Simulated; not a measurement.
The gradient vanishes at this geometry of [BH(SiH3)]+ (point group C3v).

```xyz
6

B      1.1173     0.0000    -0.6468
H      2.1485     0.0000    -1.2422
Si    -0.6087     0.0000     0.3517
H     -1.6181     0.0000    -0.7507
H     -0.5195    -1.2644     1.1440
H     -0.5195     1.2644     1.1440
```
Charge +1, spin multiplicity 1.

Minimum or saddle, according to PBE/def2-TZVP, restricted?

Minimum. Vibrational wavenumbers (cm⁻¹): 288, 288, 618, 735, 735, 756 (the lowest ones).
